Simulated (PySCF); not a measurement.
# ECD: `N#C[C@H]1C[C@@H](F)CCO1`, C$_{6}$H$_{8}$FNO

Geometry:
| atom | x (Å) | y (Å) | z (Å) |
| --- | --- | --- | --- |
| N1 | 3.664 | 0.331 | 0.815 |
| C2 | 2.600 | 0.349 | 0.402 |
| C3 | 1.251 | 0.328 | -0.135 |
| C4 | 0.625 | -1.057 | 0.108 |
| C5 | -0.812 | -1.038 | -0.405 |
| F6 | -1.423 | -2.237 | -0.099 |
| C7 | -1.580 | 0.114 | 0.235 |
| C8 | -0.816 | 1.416 | -0.015 |
| O9 | 0.501 | 1.355 | 0.478 |
| H10 | 1.317 | 0.513 | -1.226 |
| H11 | 1.207 | -1.829 | -0.397 |
| H12 | 0.617 | -1.268 | 1.180 |
| H13 | -0.834 | -0.964 | -1.502 |
| H14 | -2.585 | 0.180 | -0.180 |
| H15 | -1.654 | -0.067 | 1.309 |
| H16 | -0.802 | 1.638 | -1.094 |
| H17 | -1.283 | 2.248 | 0.514 |

Method used: TDDFT B3LYP/def2-SVPD circular dichroism and optical rotation, one conformer, gas phase in PySCF 2.14.0. Geometry: GFN2-xTB.

(1) What are the CIP labels of the stereocentres?

(2) Which excitations and rotatory strengths does the calculation give?

Answers

(1) C3 R, C5 S.

(2) Rotatory strengths R in 10⁻⁴⁰ esu² cm², velocity form and length form (origin at the centre of mass); f in length form.
```
state  E (eV)  λ (nm)      f  R (velocity)  R (length)                                main
    1    6.81     182  0.003          -1.3        -1.2                      HOMO→LUMO 0.94
    2    7.37     168  0.025         +24.9       +25.2                    HOMO→LUMO+1 0.87
    3    7.65     162  0.004          -4.9        -5.3  HOMO−2→LUMO 0.29, HOMO→LUMO+2 0.18
    4    7.71     161  0.007          -9.6        -9.1  HOMO→LUMO+2 0.72, HOMO−3→LUMO 0.08
    5    7.87     157  0.018         -17.4       -17.5                    HOMO→LUMO+3 0.88
    6    8.07     154  0.012          +6.0        +6.6                    HOMO→LUMO+4 0.59
    7    8.12     153  0.023         +14.0       +13.9  HOMO→LUMO+4 0.33, HOMO−2→LUMO 0.20
    8    8.21     151  0.023         -35.0       -33.9  HOMO−1→LUMO 0.47, HOMO→LUMO+5 0.23
```

Among the states computed, the strongest CD band (largest |R|) is state 8. The largest dissymmetry factor in size, g = 4R/(D+G), with D and G the electric and magnetic dipole strengths, is -0.018 for state 4 (velocity form, f = 0.006), among bands with |R| over 0.5. The mirror image has the same energies and oscillator strengths and all R with the opposite sign.

Time and hardware: the PySCF run behind this (17 atoms in its input) needed 75 s on one thread of Intel Xeon Platinum 8559C, with a peak memory of 1 GiB. The host was shared with other jobs.
